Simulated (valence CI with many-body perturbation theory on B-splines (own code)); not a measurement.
## Fl CX: electric-dipole lines

Computed by valence CI with perturbative core correlation (CI+MBPT): three valence electrons over a frozen Dirac-Fock core [He], radial functions for each j: 11 s, 11 p, 10 d, 8 f, 5 g, 2 h, with the one-electron correlation potential Σ1, the two-electron term Σ2, the three-electron term Σ3, Breit, model QED; selected CI, second order for the rest, scaled by the run's own slope (own B-spline code, finite nucleus).

No measured spectrum was set against this ion. As an estimate, large intervals hold to a few tenths of a per cent, small ones and those within an open d or f shell to about a per cent. The start configuration was taken from a lighter ion of the sequence.

Lines 1 to 50 of 600 in falling wavelength, among levels below 51768 eV, chosen from the strongest by gf and those to the six lowest levels. Wavelengths and rates use the calculated energies. Electric multipoles are in the length gauge, E1 and E2 with the static RPA response of the core. Weak lines are less certain than strong ones. Lines between different terms over intervals too small for the method are left out, as are lines whose strength nearly cancels. The highest levels of a list are the least certain.

Levels are named by their leading jj configuration (3d3/2^4 stands for four electrons in 3d with j = 3/2), which in mixed levels can hold well under half, so a name can repeat and another be missing. Letters in brackets count levels of one name in rising energy.

```
λ vac (Å)                          Upper                       Lower   A (s⁻¹)  S (a.u.) with core polarisation  S without
    481.5             (2s^2 6g9/2) J=9/2          (2s^2 6f7/2) J=7/2  1.06e+09                         5.85e-01   5.85e-01
    280.9             (2s^2 6g7/2) J=7/2          (2s^2 6f5/2) J=5/2  5.14e+09                         4.49e-01   4.49e-01
    274.3        (2s 2p1/2 5g9/2) J=11/2      (2s 2p1/2 5f7/2) J=9/2  1.79e+09                         2.19e-01   2.19e-01
    257.5             (2s^2 6f7/2) J=7/2          (2s^2 6d5/2) J=5/2  8.94e+09                         6.03e-01   6.03e-01
    163.8          (2p1/2^2 5g7/2) J=7/2       (2p1/2^2 5f5/2) J=5/2  8.07e+09                         1.40e-01   1.40e-01
    163.1     (2s 2p1/2 5g7/2) J=7/2 [b]  (2s 2p1/2 5f5/2) J=5/2 [b]  7.38e+09                         1.26e-01   1.26e-01
    162.5     (2s 2p1/2 5g7/2) J=7/2 [a]  (2s 2p1/2 5f5/2) J=5/2 [a]  8.26e+09                         1.40e-01   1.40e-01
    161.1             (2s^2 5g7/2) J=7/2          (2s^2 5f5/2) J=5/2  8.49e+09                         1.40e-01   1.40e-01
    160.1         (2s 2p1/2 5g7/2) J=9/2      (2s 2p1/2 5f5/2) J=7/2  8.65e+09                         1.75e-01   1.75e-01
    154.2         (2s 2p1/2 5f7/2) J=5/2      (2s 2p1/2 5d5/2) J=3/2  1.51e+10                         1.64e-01   1.64e-01
    153.5     (2s 2p1/2 5f7/2) J=7/2 [b]  (2s 2p1/2 5d5/2) J=5/2 [b]  1.59e+10                         2.27e-01   2.27e-01
    152.5     (2s 2p1/2 5f7/2) J=7/2 [a]  (2s 2p1/2 5d5/2) J=5/2 [a]  1.76e+10                         2.46e-01   2.46e-01
    150.2             (2s^2 5f7/2) J=7/2          (2s^2 5d5/2) J=5/2  1.85e+10                         2.47e-01   2.47e-01
    149.5         (2s 2p1/2 5f7/2) J=9/2      (2s 2p1/2 5d5/2) J=7/2  1.83e+10                         3.01e-01   3.01e-01
    141.1          (2p1/2^2 5f7/2) J=7/2       (2p1/2^2 5d5/2) J=5/2  1.49e+10                         1.66e-01   1.66e-01
    124.6         (2s 2p1/2 6f5/2) J=5/2  (2s 2p1/2 6d3/2) J=3/2 [a]  7.29e+10                         4.17e-01   4.17e-01
    124.1             (2s^2 6f5/2) J=5/2          (2s^2 6d3/2) J=3/2  7.38e+10                         4.18e-01   4.18e-01
    119.6         (2s 2p1/2 6d5/2) J=7/2      (2s 2p1/2 6p3/2) J=5/2  9.61e+10                         6.49e-01   6.49e-01
    119.2     (2s 2p1/2 6d5/2) J=5/2 [a]  (2s 2p1/2 6p3/2) J=3/2 [a]  9.70e+10                         4.86e-01   4.86e-01
    119.1     (2s 2p1/2 6d5/2) J=5/2 [b]  (2s 2p1/2 6p3/2) J=3/2 [b]  8.21e+10                         4.10e-01   4.10e-01
    118.4             (2s^2 6d5/2) J=5/2          (2s^2 6p3/2) J=3/2  9.88e+10                         4.85e-01   4.85e-01
    81.25          (2p1/2^2 4f7/2) J=7/2       (2p1/2^2 4d5/2) J=5/2  3.27e+10                         6.93e-02   6.93e-02
    80.37     (2s 2p1/2 4f7/2) J=7/2 [b]  (2s 2p1/2 4d5/2) J=5/2 [b]  3.07e+10                         6.30e-02   6.30e-02
    79.21     (2s 2p1/2 4f7/2) J=7/2 [a]  (2s 2p1/2 4d5/2) J=5/2 [a]  3.49e+10                         6.85e-02   6.85e-02
    78.12         (2s 2p1/2 4f7/2) J=9/2      (2s 2p1/2 4d5/2) J=7/2  3.68e+10                         8.66e-02   8.66e-02
    77.84             (2s^2 4f7/2) J=7/2          (2s^2 4d5/2) J=5/2  3.69e+10                         6.87e-02   6.87e-02
    72.95          (2p1/2^2 5d5/2) J=5/2       (2p1/2^2 5p3/2) J=3/2  1.29e+11                         1.48e-01   1.48e-01
    72.79         (2s 2p1/2 5f5/2) J=3/2      (2s 2p1/2 5d3/2) J=1/2  1.12e+11                         8.55e-02   8.55e-02
    72.61     (2s 2p1/2 5f5/2) J=5/2 [b]  (2s 2p1/2 5d3/2) J=3/2 [b]  1.24e+11                         1.41e-01   1.41e-01
    72.26          (2p1/2^2 5f5/2) J=5/2       (2p1/2^2 5d3/2) J=3/2  1.54e+11                         1.72e-01   1.72e-01
    72.07             (2s^2 5f5/2) J=5/2          (2s^2 5d3/2) J=3/2  1.54e+11                         1.71e-01   1.71e-01
    72.02     (2s 2p1/2 5f5/2) J=5/2 [a]  (2s 2p1/2 5d3/2) J=3/2 [a]  1.53e+11                         1.69e-01   1.69e-01
    71.97         (2s 2p1/2 5f5/2) J=7/2      (2s 2p1/2 5d3/2) J=5/2  1.55e+11                         2.28e-01   2.28e-01
    69.80         (2s 2p1/2 5d5/2) J=7/2      (2s 2p1/2 5p3/2) J=5/2  2.13e+11                         2.86e-01   2.86e-01
    68.95     (2s 2p1/2 5d5/2) J=5/2 [a]  (2s 2p1/2 5p3/2) J=3/2 [a]  2.26e+11                         2.20e-01   2.20e-01
    68.82     (2s 2p1/2 5d5/2) J=5/2 [b]  (2s 2p1/2 5p3/2) J=3/2 [b]  1.93e+11                         1.86e-01   1.86e-01
    68.71         (2s 2p1/2 5d5/2) J=3/2      (2s 2p1/2 5p3/2) J=1/2  1.72e+11                         1.10e-01   1.10e-01
    68.26             (2s^2 5d5/2) J=5/2          (2s^2 5p3/2) J=3/2  2.33e+11                         2.19e-01   2.19e-01
    62.71  (2p1/2 2p3/2 3d3/2) J=5/2 [b]       (2p1/2^2 5p3/2) J=3/2  9.78e+10                         7.14e-02   7.14e-02
    37.75     (2s 2p1/2 4f5/2) J=5/2 [b]  (2s 2p1/2 4d3/2) J=3/2 [b]  2.26e+11                         3.60e-02   3.60e-02
    37.57          (2p1/2^2 4f5/2) J=5/2       (2p1/2^2 4d3/2) J=3/2  3.06e+11                         4.80e-02   4.80e-02
    37.24     (2s 2p1/2 4f5/2) J=5/2 [a]  (2s 2p1/2 4d3/2) J=3/2 [a]  3.04e+11                         4.65e-02   4.65e-02
    37.00         (2s 2p1/2 4f5/2) J=7/2      (2s 2p1/2 4d3/2) J=5/2  3.14e+11                         6.29e-02   6.29e-02
    36.97             (2s^2 4f5/2) J=5/2          (2s^2 4d3/2) J=3/2  3.22e+11                         4.83e-02   4.83e-02
    35.35          (2p1/2^2 4d5/2) J=5/2       (2p1/2^2 4p3/2) J=3/2  6.18e+11                         8.08e-02   8.08e-02
    35.27         (2s 2p1/2 4d5/2) J=7/2      (2s 2p1/2 4p3/2) J=5/2  6.00e+11                         1.04e-01   1.04e-01
    35.04     (2s 2p1/2 4d5/2) J=5/2 [a]  (2s 2p1/2 4p3/2) J=3/2 [a]  6.24e+11                         7.95e-02   7.95e-02
    34.86     (2s 2p1/2 4d5/2) J=5/2 [b]  (2s 2p1/2 4p3/2) J=3/2 [b]  5.37e+11                         6.74e-02   6.74e-02
    34.71         (2s 2p1/2 4d5/2) J=3/2      (2s 2p1/2 4p3/2) J=1/2  4.74e+11                         3.91e-02   3.91e-02
    34.67             (2s^2 4d5/2) J=5/2          (2s^2 4p3/2) J=3/2  6.53e+11                         8.06e-02   8.06e-02
```

The calculation behind this took 2.1 min on one thread of Arm Neoverse V1. The host was shared, so the time is rough.
